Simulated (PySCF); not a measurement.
## How methods differ on the excitation energy of Po

Po [Xe] 4f14 5d10 6s2 6p4 (3P) → Po [Xe] 4f14 5d10 6s2 6p3 7s1 (5S), as a difference of total energies. Calculation: PySCF 2.14, in aug-cc-pwCVTZ-DK3; scalar relativity by spin-free X2C-1e. Correlated levels: valence: [Xe] 4f14 5d10 frozen. The calculations carry no spin-orbit coupling.

```csv
method,excitation energy (cm⁻¹)
UHF,33393
MP2 (valence),36098
SCS-MP2 (valence),37699
CCSD (valence),36928
CCSD(T) (valence),36988
```

Spin-orbit coupling is strong in these open shells (close to jj coupling). The scalar numbers leave it out and a first-order estimate fails, so it can dominate the gap to the real levels.

The promoted electron is Rydberg-like, and one or two diffuse shells describe it only roughly, which tends to raise the upper state.
